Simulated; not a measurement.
Values are calculated unless marked as measured or tabulated.
Species: Ra2+. Configuration: [Rn].

Code: a radial shooting solver on a logarithmic mesh with Libxc functionals. Model: scalar-relativistic Kohn-Sham, LDA (Slater exchange, Perdew-Wang correlation), spin-polarised, spherical densities, point nucleus.

Energy parts (eV):
| part | energy |
|---|---|
| total | -679221.84 |
| kinetic | 785675.86 |
| electron-nucleus | -1708121.41 |
| Hartree | 254741.47 |
| exchange-correlation | -11517.76 |

Orbitals (lengths in bohr, moments of r in powers of bohr):
orbital  occ.  eigenvalue (eV)   <1/r>
1s          2        -104177.8   113.7
2s          2        -19156.97   26.75
2p          6        -16142.02   22.82
3s          2        -4761.042   9.887
3p          6        -3914.581   8.769
3d         10        -3130.422   8.179
4s          2        -1176.671   4.297
4p          6        -899.7888   3.814
4d         10        -604.6209   3.443
4f         14        -285.3599   3.087
5s          2        -255.0933   1.897
5p          6        -172.1317   1.636
5d         10         -81.7579   1.323
6s          2         -47.5652  0.7841
6p          6         -28.8652  0.6224
7s          0         -12.6628  0.3276
6d          0         -11.8016  0.3984
7p          0          -8.5201  0.2592
5f          0          -8.4407  0.6103

The highest occupied level is 6p at -28.865 eV. Summed over all electrons, <r^2> = 57.75 bohr^2, which gives a Langevin (diamagnetic) susceptibility term of -45.7 x 10^-6 cm^3/mol. The density falls to 0.001 e/bohr^3 at r = 3.92 bohr. For comparison, the ionisation energy in NIST's Atomic Spectra Database is 31 eV (theoretical). In exact Kohn-Sham theory the highest level is minus the ionisation energy, but local and semilocal functionals leave it too shallow, through self-interaction and a potential that decays too fast; potentials with the right tail come closer.

Beside tabulated values, note that scalar-relativistic runs lack spin-orbit coupling.

Timing: the calculation behind this needed 0.48 s on one thread (processor not recorded).
